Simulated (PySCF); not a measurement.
# Vertical excitation energies

C4H7B.
SMILES: `B[C@H]1[C@H]2C[C@@H]12`

Theory: PySCF 2.14.0, density-fitted response routines, TDDFT PBE0/def2-SVPD, vertical, gas phase, core orbitals frozen in the response. Isolated species at its PBE0-D3(BJ)/def2-SVP geometry (one conformer only).

Q: What does the calculation give for the low-lying excited states?

A: 

```
state  E (eV)  E (kJ/mol)  λ (nm)       f  symmetry  main configurations (H = HOMO, L = LUMO)
   S1    4.43         427   280.1  0.0002         –                                 H→L (98%)
   S2    5.84         564   212.1  0.0001         –                               H-1→L (98%)
   S3    6.68         644   185.7   0.024        A′                  H-2→L (76%), H-3→L (21%)
   S4    6.84         660   181.4  0.0024        A′      H→L+1 (80%), H-3→L (11%), H→L+2 (9%)
   S5    7.00         676   177.1   0.195        A′     H-3→L (65%), H-2→L (22%), H→L+1 (10%)
   S6    7.25         700   170.9  0.0096        A′                               H→L+2 (84%)
   S7    7.36         710   168.4  0.0015         –                               H-4→L (86%)
   S8    7.55         729   164.2   0.013        A′                               H→L+3 (90%)
   S9    7.66         739   161.9   0.036        A″                               H→L+4 (93%)
  S10    8.01         773   154.8   0.049        A″                  H→L+5 (78%), H-5→L (15%)
```

Triplets, Tamm–Dancoff:

```tsv
state	E (eV)	λ (nm)	main configurations (H = HOMO, L = LUMO)
T1	3.99	310.4	H→L (96%)
T2	5.12	242.3	H-1→L (96%)
T3	5.90	210.0	H-2→L (70%), H-3→L (28%)
T4	6.61	187.5	H-3→L (52%), H-2→L (21%), H→L+5 (14%)
```

The lowest singlet comes at 280 nm (427 kJ/mol) in the ultraviolet; it is dark (f under 0.0005); its leading configuration is HOMO→LUMO (98%). The most intense listed level is S5 at 7.00 eV (177 nm, f = 0.195), 2.58 eV above S1. Löwdin shares by element: HOMO carbon 76% (atoms not listed hold the other 24%); LUMO boron 53%, hydrogen 20% or more, carbon 12% or more (atoms not listed hold the other 15%). Of the 10 states listed, 5 reach f = 0.01 and 2 stay under 0.0005. The listed states span 3.58 eV, and the widest gap between neighbours is 1.42 eV (S1 to S2). Weighted by f, the mean energy of these states is 7.22 eV. The vertical ionisation energy (ΔSCF) is 9.23 eV, 1.22 eV above S10. Symmetry labels in Cs follow from the direction of the transition dipole and are given only for states with f of 0.002 or more. Only the lowest 10 singlets were computed, as vertical energies without vibronic structure.

Hardware: Arm Neoverse V1, one thread, shared host. Cost: 48 s.
